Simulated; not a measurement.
Cost and result up the ladder for Co2(CO)6(mu-MeCCtBu) (C13H12Co2O6) (33 atoms). Total charge 0; singlet. Geometry: r2SCAN-D4/def2-SVP.

```xyz
33

Co    0.819   -0.629   -1.561
C     2.106    0.557   -1.918
O     2.920    1.333   -2.152
C     0.285   -1.353   -3.117
O    -0.075   -1.858   -4.083
C     1.778   -1.950   -0.919
O     2.425   -2.816   -0.523
Co   -0.827    1.135   -1.217
C     0.145    2.621   -0.939
O     0.727    3.589   -0.729
C    -2.363    1.569   -0.486
O    -3.379    1.828   -0.012
C    -1.287    1.158   -2.942
O    -1.568    1.176   -4.056
C    -0.894   -0.737   -0.621
C    -1.968   -1.755   -0.542
C    -0.007   -0.043    0.126
C     0.457    0.121    1.551
C    -0.563    1.000    2.297
C     1.842    0.774    1.612
C     0.500   -1.267    2.215
H    -1.565   -2.703   -0.147
H    -2.770   -1.422    0.139
H    -2.417   -1.959   -1.525
H    -0.288    1.070    3.362
H    -0.588    2.018    1.880
H    -1.578    0.577    2.233
H     2.599    0.138    1.125
H     2.147    0.928    2.660
H     1.845    1.753    1.109
H    -0.493   -1.743    2.205
H     0.821   -1.172    3.265
H     1.211   -1.937    1.708
```

The program on 2 threads of AMD EPYC 7R13 on a shared host and a share (18 GiB) of an NVIDIA H100 80GB HBM3. Times are rough, and most runs start from the orbitals of an earlier one. No level here is sound enough to serve as a yardstick. Binding counts from free atoms at the same level (Co quartet, C triplet, O triplet, H doublet; other spins of the atoms weren't run), without zero-point energy or a counterpoise term.

The 6-31G sets use Cartesian d functions. B3LYP takes the VWN-RPA correlation. HSE06 is defined as in plane-wave codes, on full-range PBE exchange. Single mean-field runs in def2-TZVP are fitted with def2-universal-jkfit.

Run but left out: HF/STO-3G, HF/6-31G (restricted singlet, unstable in another Hartree–Fock run and untested here); MP2/def2-SVP (restricted singlet, unstable towards broken spin symmetry).

| level | functions | binding energy per atom (eV) | remarks |
| --- | --- | --- | --- |
| r2SCAN-D4/def2-TZVP (with forces) | 751 | 4.96 | restricted SCF unstable in HF |
| PBE-D4/def2-SVP | 388 | 5.28 | – |
| PBE0-D4/def2-SVP | 388 | 4.95 | restricted SCF unstable in HF |
| B3LYP-D4/6-31G | 253 | 4.65 | restricted SCF unstable in HF |
| HSE06-D4/def2-TZVP | 751 | 4.87 | restricted SCF unstable in HF |
| PBE-D4/def2-TZVP | 751 | 5.16 | restricted SCF unstable in HF |
| B3LYP-D4/def2-TZVP | 751 | 4.82 | restricted SCF unstable in HF |
| PBE0-D4/def2-TZVP | 751 | 4.87 | restricted SCF unstable in HF |
| B97M-V/def2-TZVP (with forces) | 751 | 4.87 | restricted SCF unstable in HF |

(1) Estimate how long each takes.

## Answers

(1) PBE-D4/def2-TZVP 11 s; B3LYP-D4/6-31G 13 s; PBE-D4/def2-SVP 16 s; B3LYP-D4/def2-TZVP 17 s; PBE0-D4/def2-TZVP 17 s; r2SCAN-D4/def2-TZVP (with forces) 17 s; HSE06-D4/def2-TZVP 18 s; PBE0-D4/def2-SVP 20 s; B97M-V/def2-TZVP (with forces) 24 s. On shared hardware such times vary by a factor of up to 3.
